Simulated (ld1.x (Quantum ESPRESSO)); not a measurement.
**Scattering properties, PAW potential for gold**

Au, PAW, made with ld1.x (Quantum ESPRESSO) 7.5 (BLYP, scalar-relativistic). Core [Kr] 4d10 4f14, reference 5s2 5p6 5d10 6s0.5 6p0 (charge +0.5). Waves: 5s (bound): rcut 1.25, rcutus 1.60 bohr; 6s (bound): rcut 1.25, rcutus 1.60 bohr; 5p (bound): rcut 1.40, rcutus 1.75 bohr; 6p (bound, empty): rcut 1.40, rcutus 1.75 bohr; 5d (bound): rcut 2.10, rcutus 2.30 bohr; 5d channel at 0.15 Ry: rcut 2.10, rcutus 2.30 bohr. Local part: all-electron potential smoothed inside 1.35 bohr (lloc = -1). Core correction: Bessel-smoothed model core, default radius (core density twice the valence density). Augmentation charge: BESSEL, radius 0.90 bohr.

The phase is arctan(r·u′/u) with u = r·R(r), unwrapped; energies in Ry, scanned from -10 to 5 Ry. A pole is an energy at which the radial function vanishes at the test radius. The pseudo phase is shifted by a multiple of π to meet the all-electron one at the reference energy, and phase errors are pseudo minus all-electron; the curves can meet again beyond the range given. Levels narrower than the energy grid can be missing from the lists of poles. n/a: not evaluated, since a narrow level or a reset projector energy made the automatic matching unsafe.

```json
{"channel": "s", "radius (bohr)": "2.49", "reference energy (Ry)": "-0.69", "poles, all-electron": "1.70", "poles, pseudo": "1.70", "unbroken range about the reference energy with phases within 0.05 rad": "n/a", "phase error 1 Ry above the reference energy (rad)": "n/a"}
{"channel": "p", "radius (bohr)": "2.49", "reference energy (Ry)": "-0.27", "poles, all-electron": "-4.64, 3.60", "poles, pseudo": "-4.64, 3.54", "unbroken range about the reference energy with phases within 0.05 rad": "the whole range", "phase error 1 Ry above the reference energy (rad)": "-0.002"}
{"channel": "d", "radius (bohr)": "2.49", "reference energy (Ry)": "-0.80", "poles, all-electron": "-0.37", "poles, pseudo": "-0.37, 1.31", "unbroken range about the reference energy with phases within 0.05 rad": "below 0.8", "phase error 1 Ry above the reference energy (rad)": "-0.000"}
```

The ghost test of this file was not conclusive. Its overlap operator is not positive definite in a basis up to 400 Ry (lowest eigenvalue p -0.09, d -0.67), so the file is unfit for use: the generalised eigenproblem breaks down once the basis is large enough, and its test numbers describe a broken file.

Phases in the s channel:

```csv
E (Ry),all-electron,pseudo
-10.00,1.433,1.433
-9.52,1.429,1.429
-9.04,1.423,1.423
-8.56,1.413,1.413
-8.08,-1.713,-1.713
-7.60,-1.728,-1.728
-7.12,-1.736,-1.736
-6.64,-1.744,-1.744
-6.16,-1.753,-1.753
-5.68,-1.764,-1.764
-5.20,-1.776,-1.776
-4.72,-1.790,-1.790
-4.24,-1.808,-1.808
-3.76,-1.832,-1.832
-3.28,-1.863,-1.863
-2.80,-1.907,-1.907
-2.32,-1.974,-1.974
-1.84,-2.094,-2.094
-1.36,-2.352,-2.352
-0.88,-3.044,-3.044
-0.40,-3.981,-3.981
0.08,-4.379,-4.379
0.56,-4.545,-4.545
1.04,-4.635,-4.635
1.52,-4.694,-4.694
2.00,-4.739,-4.739
2.48,-4.777,-4.777
2.96,-4.813,-4.812
3.44,-4.850,-4.850
3.92,-4.894,-4.894
4.40,-4.952,-4.950
4.88,-5.035,-5.033
```

Timing: the run behind this took 5 s on one thread (processor not recorded).
